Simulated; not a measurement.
Reactions of CH7NO2Si, SMILES `CN[SiH](O)O`.

Calculated with an electronic-structure code (gas phase, PBE0-D4/def2-TZVP geometries, no zero-point term in ΔE). CCSD(T)/CBS is the MP2 limit (def2-TZVPP, def2-QZVPP) plus CCSD(T) − MP2 in def2-TZVPP, frozen cores. This one scheme is used for every species. For Ge, Se outer-core shells are correlated without core-valence functions, which leaves a few kJ/mol of doubt a bond. Scalar relativity is left out up to krypton. Each species was taken in one conformer, which may not be the lowest.

**Question.** Order these by ΔE at CCSD(T)/CBS, lowest first. (An estimate is asked.)
A. `CN[SiH](O)O` + `CN[Si](F)(F)F` → `O[SiH](O)[Si](F)(F)F` + `CNNC`
B. `CN[SiH](O)O` + `O[SiH2]O` → `O[SiH2]O[SiH](O)O` + CH₃NH₂
C. `CN[SiH](O)O` + `[CH3][GeH2][SeH]` → `[CH3][GeH2][Se]C` + `N[SiH](O)O`
D. `CN[SiH](O)O` + `C[SiH2]BCl` → `C[SiH2][SiH](O)O` + `CNBCl`
E. `CN[SiH](O)O` + H₂ → `O[SiH2]O` + CH₃NH₂
F. `CN[SiH](O)O` + `CNC` → `CN(C)[SiH](O)O` + CH₃NH₂
G. `CN[SiH](O)O` + `[OH][Ge][SH]` → `C[O][Ge][SH]` + `N[SiH](O)O`

**Answer.** D (-75.9 kJ/mol), B (-66.1 kJ/mol), C (-33.7 kJ/mol), F (+1.2 kJ/mol), G (+20.8 kJ/mol), E (+56.4 kJ/mol), A (+324.2 kJ/mol).

Largest T1 diagnostic: 0.015, for `C[O][Ge][SH]`.

Wall-clock times of runs on species here: PBE0-D4/def2-TZVP vibrational analysis (13 runs), 0.15 s to 7.1 min each. They ran on 2 to 4 threads of various AMD EPYC, Arm Neoverse and Intel Xeon processors (where recorded). Some shared hosts; development build.
